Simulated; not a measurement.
The numbers below are computed, except where a source is named.
Coulomb parameter of the 6d shell of the hassium ion Hs2+ in the model configuration [Rn] 5f14 6d4 7s1 7p1, as a second difference U = [E(n + 1) + E(n - 1) - 2 E(n)] / (1)^2 with all orbitals relaxed. "Bare": the charge of the atom changes with n. "Screened": the 7p shell takes up the change at fixed total charge, which measures U(6d,6d) + U(7p,7p) - 2 U(6d,7p). Code: a radial shooting solver on a logarithmic mesh with Libxc functionals. Model: Dirac Kohn-Sham, PBE, spin-unpolarised, spherical densities, finite nucleus; open shells are shared between the two j in proportion to 2j + 1; Fermi nuclear charge, rms radius 5.97 fm (estimated from 0.836 A^(1/3) + 0.57 fm).

case                 configuration  E - E(n) (eV)
start        [Rn] 5f14 6d4 7s1 7p1          0.000
bare +1      [Rn] 5f14 6d5 7s1 7p1        -20.707
bare -1      [Rn] 5f14 6d3 7s1 7p1         31.305
screened +1      [Rn] 5f14 6d5 7s1         -9.275
screened -1  [Rn] 5f14 6d3 7s1 7p2         10.707

U(bare) = 10.597 eV, U(screened by 7p) = 1.432 eV, against the Slater integral F0(6d,6d) = 13.013 eV with frozen orbitals.

Run times: 5 timed runs behind this needed 0.27 to 0.3 s of wall time each (median 0.28 s), on one thread (processor not recorded).
